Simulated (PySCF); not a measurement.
# Electron correlation in Zr(2+) (zirconium, charge +2)

[Kr] 4d1 5p1, one real determinant (an excited configuration). Calculation: PySCF 2.14, in x2c-TZVPPall with one added diffuse shell each of s, p, d, f type (9s7p7d3f1g, 95 functions); the spin-free X2C one-electron Hamiltonian (Gaussian nucleus). Frozen: [Ar] 3d10; 10 electrons correlated.

| level | correlation energy (mhartree) |
| --- | --- |
| CCSD | -218.03 |
| (T) | -4.64 |
| CCSD(T) | -222.67 |

Diagnostics: T1 = 0.0075, D1 = 0.0302, largest double amplitude 0.028.

The real determinant used has ⟨L²⟩ near 8 against 12 for a pure F term, so it mixes terms.

Cost of the coupled-cluster step: of the order of 40 core-seconds, for 10 correlated electrons.

Iterations:

```
CC2 = 0
CCSD nocc = (np.int64(6), np.int64(4)), nmo = (81, 81)
frozen orbitals [[0, 1, 2, 3, 4, 5, 6, 7, 8, 9, 10, 11, 12, 13], [0, 1, 2, 3, 4, 5, 6, 7, 8, 9, 10, 11, 12, 13]]
max_cycle = 100
direct = 0
conv_tol = 1e-08
conv_tol_normt = 1e-06
diis_space = 8
diis_start_cycle = 0
Init t2, MP2 energy = -0.202143163873137
Init E_corr(UCCSD) = -0.202143163882588
cycle = 1  E_corr(UCCSD) = -0.214599850540834  dE = -0.0124566867  norm(t1,t2) = 0.032347
cycle = 2  E_corr(UCCSD) = -0.217202235971008  dE = -0.00260238543  norm(t1,t2) = 0.0101681
cycle = 3  E_corr(UCCSD) = -0.218116928244162  dE = -0.000914692273  norm(t1,t2) = 0.00430805
cycle = 4  E_corr(UCCSD) = -0.218026051240676  dE = 9.08770035e-05  norm(t1,t2) = 0.000898046
cycle = 5  E_corr(UCCSD) = -0.218017981866381  dE = 8.06937429e-06  norm(t1,t2) = 0.00033447
cycle = 6  E_corr(UCCSD) = -0.218022547437926  dE = -4.56557154e-06  norm(t1,t2) = 0.000228066
cycle = 7  E_corr(UCCSD) = -0.21802856759207  dE = -6.02015414e-06  norm(t1,t2) = 0.000982804
cycle = 8  E_corr(UCCSD) = -0.218027708511641  dE = 8.59080429e-07  norm(t1,t2) = 0.000112245
cycle = 9  E_corr(UCCSD) = -0.218027710026666  dE = -1.51502527e-09  norm(t1,t2) = 9.72259e-05
cycle = 10  E_corr(UCCSD) = -0.218026842116075  dE = 8.67910591e-07  norm(t1,t2) = 0.000188209
cycle = 11  E_corr(UCCSD) = -0.218027653398457  dE = -8.11282382e-07  norm(t1,t2) = 5.86417e-05
cycle = 12  E_corr(UCCSD) = -0.218027395480122  dE = 2.57918335e-07  norm(t1,t2) = 0.000145135
cycle = 13  E_corr(UCCSD) = -0.218027647145935  dE = -2.51665813e-07  norm(t1,t2) = 1.55076e-05
cycle = 14  E_corr(UCCSD) = -0.218027737210375  dE = -9.00644398e-08  norm(t1,t2) = 3.91082e-05
cycle = 15  E_corr(UCCSD) = -0.218027782306413  dE = -4.50960376e-08  norm(t1,t2) = 4.54485e-06
cycle = 16  E_corr(UCCSD) = -0.218027769719051  dE = 1.25873616e-08  norm(t1,t2) = 4.58625e-06
cycle = 17  E_corr(UCCSD) = -0.218027792199567  dE = -2.24805156e-08  norm(t1,t2) = 7.24458e-06
cycle = 18  E_corr(UCCSD) = -0.218027773663017  dE = 1.85365494e-08  norm(t1,t2) = 9.77097e-07
cycle = 19  E_corr(UCCSD) = -0.218027774154733  dE = -4.91715613e-10  norm(t1,t2) = 7.89023e-07
UCCSD converged
E(UCCSD) = -3595.513553519549  E_corr = -0.2180277741547328
UCCSD(T) correction = -0.00464002626651865
```

The reference is one real determinant that mixes LS terms of this configuration.

This basis was not built for core-valence correlation, so the inner-shell part is incomplete.
